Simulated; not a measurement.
Polarisability of neutral seaborgium, [Rn] 5f14 6d4 7s2, at imaginary frequency. All-electron calculation, scalar-relativistic Kohn-Sham, LDA (Slater exchange, Perdew-Wang correlation), spin-unpolarised, spherical densities, finite nucleus; Fermi nuclear charge, rms radius 5.97 fm (estimated from 0.836 A^(1/3) + 0.57 fm). Program: a radial shooting solver on a logarithmic mesh with Libxc functionals. Response by self-consistent Sternheimer equations with the Hartree and adiabatic LDA kernel, the relativistic mass of each level held fixed and spin-orbit coupling left out.

w (hartree)  alpha1(iw) (bohr^3)
0.00266                    64.41
0.0143                     64.04
0.0360                     62.09
0.0697                     57.14
0.118                      49.17
0.186                      39.48
0.280                      29.53
0.413                      20.70
0.605                      13.74
0.892                      8.722
1.35                       5.275
2.12                       2.975
3.59                       1.485
6.94                      0.5800
17.5                      0.1308

Static values: alpha1 = 64.43 bohr^3 (9.547 angstrom^3; uncoupled 136.3). C6 = 823.9, triple-dipole C9 = 35480 atomic units. One-pole (London) frequency 4 C6 / (3 alpha1^2) = 0.265 hartree, against 0.143 for minus the highest occupied eigenvalue. Recommended static value: 40 bohr^3 (Schwerdtfeger and Nagle, 2023 table).

Beside tabulated values, note that spin-unpolarised runs miss the spin-polarisation part of the exchange energy of open shells.

Time and hardware: the run behind this took 1.6 s of wall time on one thread (processor not recorded).
